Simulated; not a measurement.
A set of 12 reactions (ligand exchange), with CCSD(T)/CBS values in kJ/mol:

```json
{"reaction": "`C[SiH2][Zn][NH2]` + NH₃ → `[NH2][Zn][NH2]` + `C[SiH3]`", "ΔE": "7.5"}
{"reaction": "`CC#C[O][GeH3]` + `C=C(N)O` → `C=C(N)[O][GeH3]` + `CC#CO`", "ΔE": "13.5"}
{"reaction": "`C[SiH2]OC(C)=O` + `N[SiH2]F` → `C[SiH2]N[SiH2]F` + `CC(=O)O`", "ΔE": "29.5"}
{"reaction": "`CN(C)N[SiH3]` + `[OH][GeH]([OH])[OH]` → `[OH][GeH]([OH])[O][SiH3]` + `CN(C)N`", "ΔE": "-70.2"}
{"reaction": "`O[SiH2][SiH](O)[SiH3]` + `O[SiH](S)Cl` → `[SiH3]O[SiH](S)Cl` + `O[SiH2][SiH2]O`", "ΔE": "-101.9"}
{"reaction": "`FCS[SiH2]Cl` + `[SH][GeH3]` → `Cl[SiH2][S][GeH3]` + `FCS`", "ΔE": "-7.8"}
{"reaction": "`F[Si@H](Cl)[C@H]1BO1` + H–F → `F[SiH](F)Cl` + `B1CO1`", "ΔE": "-144.5"}
{"reaction": "`[CH3][GeH]([F])[GeH3]` + `CC(C)(C)N` → `[CH3][GeH]([F])[NH]C(C)(C)C` + GeH₄", "ΔE": "-3.3"}
{"reaction": "`[F][Sc]([Cl])[O][SiH3]` + `C=C=C(N)F` → `C=C=C(F)N[SiH3]` + `[OH][Sc]([F])[Cl]`", "ΔE": "59.9"}
{"reaction": "`BO[SiH2]SC` + H₂Se → `CS[SiH2][SeH]` + `BO`", "ΔE": "23.1"}
{"reaction": "`[NH2][GaH][SiH2][SiH3]` + `[NH2][SnH3]` → `[SiH3][NH][SnH3]` + `[NH2][GaH][SiH3]`", "ΔE": "-48.4"}
{"reaction": "`CCO[SiH2]N` + `[NH2][InH2]` → `N[SiH2][NH][InH2]` + `CCO`", "ΔE": "9.5"}
```

Computed with an electronic-structure code on PBE0-D4/def2-TZVP structures; ΔE is electronic, products minus reactants. CCSD(T)/CBS adds triple-zeta CCSD(T) − MP2 to the extrapolated MP2 energy (def2 sets, frozen cores). This one scheme is used for every species. Functionals use def2-TZVPP. B3LYP here is the variant with VWN-RPA as its local correlation; programs differ in this. def2 core potentials past Kr. For Ga, Ge, In, Sc, Se, Sn outer-core shells are correlated without core-valence functions, which leaves a few kJ/mol of doubt a bond. Scalar relativity is left out up to krypton. One conformer a species, not always the lowest. Close contacts that the SMILES don't draw, and that count in the energies: In···N 2.39 Å in `N[SiH2][NH][InH2]`.

(1) Give the mean, mean absolute and largest difference (level minus CCSD(T)/CBS, kJ/mol) for: r2SCAN-D4, PBE0-D4, B3LYP-D4, ωB97X-V, ωB97M-V, B2PLYP, r2SCAN, PBE0, B3LYP, CCSD(T)/def2-TZVPP, HF/def2-QZVPP, HF/CBS(def2), MP2/CBS(def2), CCSD/CBS(def2). (Estimate.)

The largest T1 diagnostic in the set is 0.016, for `B1CO1` (customary mark 0.02).

CCSD(T)/CBS is a level of theory with its own doubt, and the functionals carry their triple-zeta basis error, so these figures describe this set and don't rank the functionals.

Results:

(1) The program gave:
```
             level  mean  mean absolute  largest
         r2SCAN-D4   3.3            4.6      9.8
           PBE0-D4   5.0            8.4     19.3
          B3LYP-D4   3.1            4.0     16.2
           ωB97X-V   1.4            2.7      9.1
           ωB97M-V   0.8            2.8      7.8
            B2PLYP   1.5            4.7     15.5
            r2SCAN   3.4            4.9      9.7
              PBE0   5.7            8.2     20.0
             B3LYP   4.5            6.8     22.4
CCSD(T)/def2-TZVPP  -0.2            1.9      4.4
     HF/def2-QZVPP  -1.9           15.7    -30.3
      HF/CBS(def2)  -2.0           15.9    -30.7
     MP2/CBS(def2)  -2.3            3.1     -7.2
    CCSD/CBS(def2)  -0.2            2.1     -4.2
```

Wall times of runs on species here (2 to 22 atoms): PBE0-D4/def2-TZVPP single point (48 runs), 0.15 to 7.5 s each on 2 to 6 threads, plus one NVIDIA H100 GPU for 2 of the runs; r2SCAN-D4/def2-TZVPP single point (48 runs), 0.5 to 9.5 s each on 2 to 6 threads, plus one NVIDIA H100 GPU for 2 of the runs; wB97X-V/def2-TZVPP single point (48 runs), 0.4 to 16 s each on 2 to 6 threads, plus one NVIDIA H100 GPU for 2 of the runs; MP2/def2-QZVPP single point (39 runs), 4.1 to 47 s each on 2 to 6 threads, plus one NVIDIA H100 GPU for 5 of the runs; PBE0-D4/def2-TZVP relaxation (48 runs), 0.76 s to 4.2 min each on 2 to 6 threads, plus one NVIDIA H100 GPU for 6 of the runs; CCSD(T)/def2-TZVPP single point (46 runs), 0.25 s to 13 min each on 2 to 6 threads, plus one NVIDIA H100 GPU for 6 of the runs. They ran on various AMD EPYC, Arm Neoverse and Intel Xeon processors (where recorded). Some hosts and some GPUs were shared, so the times are rough. The program was a development build.
